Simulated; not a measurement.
Values are calculated unless marked as measured or tabulated.
Isoelectronic series with 13 electrons, each ion in its NIST ground configuration. Code: a radial shooting solver on a logarithmic mesh with Libxc functionals. Model: scalar-relativistic Kohn-Sham, r2SCAN, spin-polarised, spherical densities, finite nucleus; open shells are filled with parallel spins first (spin-orbit coupling, left out, can overturn this in heavy ions); meta-GGA in the generalised Kohn-Sham scheme; Fermi nuclear charge, rms radius of each element as measured or else 0.836 A^(1/3) + 0.57 fm. Total energies (hartree) and orbital eigenvalues (eV) (* marks an orbital that is empty in some or all of the ions):

ion,configuration,E (hartree),3p down*,3p up,3s down,3s up,2p down
Al,[Ne] 3s2 3p1,-242.79133,-2.0005,-3.0571,-7.3873,-8.3617,-71.3579
Sc8+,[Ne] 3s2 3p1,-741.58550,-165.6638,-169.3381,-190.1969,-194.1043,-558.6912
Cu16+,[Ne] 3s2 3p1,-1525.81597,-529.5652,-535.7494,-575.2916,-581.7318,-1491.836
Rb24+,[Ne] 3s2 3p1,-2602.85260,-1091.780,-1100.477,-1163.769,-1172.720,-2871.708
Rh32+,[Ne] 3s2 3p1,-3983.55377,-1855.256,-1866.483,-1962.809,-1974.303,-4706.188
I40+,[Ne] 3s2 3p1,-5682.57998,-2824.502,-2838.286,-2982.983,-2997.083,-7006.295
Pm48+,[Ne] 3s2 3p1,-7719.2111,-4005.356,-4021.736,-4238.702,-4255.492,-9785.936
Tm56+,[Ne] 3s2 3p1,-10118.5593,-5405.001,-5424.033,-5749.232,-5768.812,-13061.97
Ir64+,[Ne] 3s2 3p1,-12913.5615,-7032.053,-7053.817,-7540.364,-7562.848,-16854.36
At72+,[Ne] 3s2 3p1,-16147.8293,-8896.686,-8921.305,-9646.943,-9672.453,-21186.43
Np80+,[Ne] 3s2 3p1,-19879.8692,-11010.79,-11038.47,-12116.73,-12145.39,-26085.11
Md88+,[Ne] 3s2 3p1,-24191.3694,-13388.17,-13419.25,-15017.38,-15049.29,-31581.26
Mt96+,[Ne] 3s2 3p1,-29198.6910,-16044.73,-16079.77,-18446.94,-18482.12,-37710.10

Run times: 13 timed runs behind this took 0.14 to 0.21 s of wall time each (median 0.15 s), on one thread (processor not recorded).
